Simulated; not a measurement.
Species: Li2+. Configuration: 2s1 (not the ground configuration).

Calculated with a radial shooting solver on a logarithmic mesh with Libxc functionals: scalar-relativistic Kohn-Sham, SOGGA, spin-polarised, spherical densities, point nucleus; open shells are filled with parallel spins first.

Energy parts (hartree):
part                    energy
total                 -1.13795
kinetic                1.13293
electron-nucleus      -2.25820
Hartree                0.22888
exchange-correlation  -0.24156

Orbitals (lengths in bohr, moments of r in powers of bohr):
| orbital | occ. | eigenvalue (hartree) | <r> |
|---|---|---|---|
| 2s up | 1 | -0.97972 | 1.971 |

The highest occupied level is 2s up at -26.659 eV. Summed over all electrons, <r^2> = 4.522 bohr^2, which gives a Langevin (diamagnetic) susceptibility term of -3.58 x 10^-6 cm^3/mol. The density falls to 0.001 e/bohr^3 at r = 3.18 bohr.

Run time: the run behind this took 0.04 s of wall time on one thread of Arm Neoverse V2. The host was shared with other jobs, which can slow a run.
